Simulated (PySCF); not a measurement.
The same groups moved round the core (benzothiophene ethynyl+boryl). All species are isolated molecules in the gas phase. One relaxed conformer stands for each flexible species; it need not be the lowest. Strings in code marks are SMILES.

The S1–T1 gap (TDA) from two functionals at the same geometries (PBE0-D3(BJ)/def2-SVP), both in PySCF: PBE-D3(BJ)/def2-TZVP and ωB97X-D3(BJ)/def2-TZVP. Excitations are Tamm–Dancoff values on a coarser integration grid. The basis has no diffuse functions, so Rydberg states are missing or too high.

```tsv
species	PBE-D3(BJ)/def2-TZVP (eV)	ωB97X-D3(BJ)/def2-TZVP (eV)
`Bc1c(C#C)sc2ccccc12`	0.87	1.60
`Bc1cc(C#C)c2ccsc2c1`	0.70	1.26
`s1c2c(C#C)cccc2cc1B`	0.70	1.43
`Bc1cc2ccsc2cc1C#C`	0.47	1.08
```

Over these rows, drawn at random from the members with no instability flagged (it was tested for open shells, ions and some series alone), PBE minus ωB97X-D3(BJ): mean -0.66 eV, from -0.73 eV to -0.56 eV.
